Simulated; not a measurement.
Computed with an electronic-structure code on PBE0-D4/def2-TZVP structures; ΔE is electronic, products minus reactants. CCSD(T)/CBS is the MP2 limit (def2-TZVPP, def2-QZVPP) plus CCSD(T) − MP2 in def2-TZVPP, frozen cores. This one scheme is used for every species. Functionals use def2-TZVPP. HSE06 is defined as in plane-wave codes. Each species was taken in one conformer, which may not be the lowest.

Reaction (formal hydrolysis of the Si–C bond): `C[SiH2]C(F)S` + H₂O → `C[SiH2]O` + `FCS`

(1) Is it downhill or uphill in electronic energy at CCSD(T)/CBS, and by how much? (Best estimate.)

(2) What do these levels give: revPBE-D4, HSE06-D4, BHLYP-D4, CAM-B3LYP-D4, r2SCAN, PBE0, BHLYP, CAM-B3LYP, RPA@PBE/def2-TZVPP, CCSD/def2-SVP, CCSD(T)/def2-SVP, MP2/def2-TZVPP? (Best estimate.)

(3) What do rigid-rotor, harmonic-oscillator terms from PBE0-D4/def2-TZVP frequencies (298.15 K, 1 bar) make of the CCSD(T)/CBS value? (Best estimate.)

Largest T1 diagnostic among the species: 0.012.

Results:

(1) The program gave: Downhill: ΔE = -99.4 kJ/mol.

(2) The calculation gave: revPBE-D4 -86.8, HSE06-D4 -95.8, BHLYP-D4 -110.2, CAM-B3LYP-D4 -108.5, r2SCAN -104.5, PBE0 -102.3, BHLYP -120.5, CAM-B3LYP -115.4, RPA@PBE/def2-TZVPP -102.0, CCSD/def2-SVP -101.2, CCSD(T)/def2-SVP -97.7, MP2/def2-TZVPP -103.6 kJ/mol.

(3) The program gave: ΔZPE = +6.3 kJ/mol, ΔH = -96.7 kJ/mol, ΔS = 18 J/(mol·K), ΔG = -102.1 kJ/mol.

From PBE to PBE0 (25 % exact exchange), in def2-TZVPP and without D4, ΔE moves by −5.2 kJ/mol. The D4 term adds +11.5 kJ/mol with B3LYP and +6.5 kJ/mol with PBE0; it sums over pairs of atoms, weighted by their polarisabilities, and B3LYP, whose exchange is more repulsive, gets the larger term.

B3LYP here is the variant with VWN-RPA as its local correlation; programs differ in this.

Wall times of runs on species here (3 to 12 atoms): PBE-D4/def2-TZVPP single point (4 runs), 0.25 to 4.2 s each on 2 to 4 threads; B3LYP-D4/def2-TZVPP single point (4 runs), 0.25 to 5.5 s each on 2 to 4 threads; CCSD(T)/def2-QZVPP single point (2 runs), 1.4 to 12 s each on 2 threads, plus one NVIDIA H100 GPU for one of the runs; PBE0-D4/def2-TZVP vibrational analysis (4 runs), 0.8 s to 3.7 min each on 2 to 4 threads. They ran on Arm Neoverse V1 or Intel Xeon Platinum 8559C (where recorded). Some hosts and some GPUs were shared with other jobs. The program was a development build.
